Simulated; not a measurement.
Results of a calculation; reference values are marked as such.
Species: the curium ion Cm+. Configuration: [Rn] 5f7 6d0.5 7s1.5 (fractional occupations, a model configuration). Code: a radial shooting solver on a logarithmic mesh with Libxc functionals. Model: Dirac Kohn-Sham, PBE, spin-unpolarised, spherical densities, finite nucleus; open shells fill j = l - 1/2 first; Fermi nuclear charge, rms radius 5.8153 fm.

Normalised radial functions P(r) = r R(r) (large component), r in bohr:

r	5f7/2	6d3/2
0.0008415	0.0000	0.0000
0.0009876	0.0000	0.0000
0.001159	0.0000	0.0000
0.00136	0.0000	0.0000
0.001583	0.0000	0.0001
0.001858	0.0000	0.0001
0.00218	0.0000	0.0001
0.002559	0.0000	0.0002
0.003003	0.0000	0.0003
0.003496	0.0000	0.0004
0.004102	0.0000	0.0006
0.004814	0.0000	0.0008
0.005649	0.0000	0.0012
0.006576	0.0000	0.0017
0.007717	0.0001	0.0024
0.009056	0.0001	0.0035
0.01063	0.0002	0.0051
0.01247	0.0003	0.0074
0.01452	0.0006	0.0104
0.01704	0.0010	0.0148
0.01999	0.0018	0.0209
0.02346	0.0031	0.0290
0.02732	0.0051	0.0390
0.03206	0.0087	0.0524
0.03762	0.0145	0.0685
0.04415	0.0237	0.0869
0.0518	0.0380	0.1061
0.06031	0.0581	0.1227
0.07077	0.0886	0.1346
0.08305	0.1307	0.1356
0.09746	0.1858	0.1203
0.1135	0.2498	0.0868
0.1332	0.3254	0.0309
0.1563	0.4007	-0.0405
0.1834	0.4615	-0.1144
0.2152	0.4894	-0.1713
0.2505	0.4678	-0.1902
0.294	0.3797	-0.1582
0.345	0.2197	-0.0714
0.4048	-0.0031	0.0532
0.4713	-0.2503	0.1760
0.5531	-0.5132	0.2700
0.649	-0.7385	0.2925
0.7616	-0.8922	0.2268
0.8938	-0.9574	0.0822
1.041	-0.9408	-0.1003
1.221	-0.8587	-0.3017
1.433	-0.7347	-0.4765
1.682	-0.5927	-0.5989
1.958	-0.4590	-0.6561
2.297	-0.3328	-0.6559
2.696	-0.2287	-0.6052
3.164	-0.1486	-0.5195
3.713	-0.0905	-0.4142
4.322	-0.0525	-0.3089
5.072	-0.0269	-0.2070
5.952	-0.0123	-0.1249
6.985	-0.0049	-0.0664
8.131	-0.0018	-0.0316
9.542	-0.0005	-0.0122
11.2	-0.0001	-0.0038

5f7/2: eigenvalue -12.694 eV, 1 radial node at r = 0.404 bohr, <r> = 1.25 bohr, 90 % of the charge inside 2.02 bohr. 6d3/2: eigenvalue -8.601 eV, 3 radial nodes at r = 0.143, 0.379, 0.960 bohr, <r> = 2.71 bohr, 90 % of the charge inside 4.19 bohr.

The run behind this took 0.3 s on one thread of Arm Neoverse N1. The host was shared with other jobs, which can slow a run.
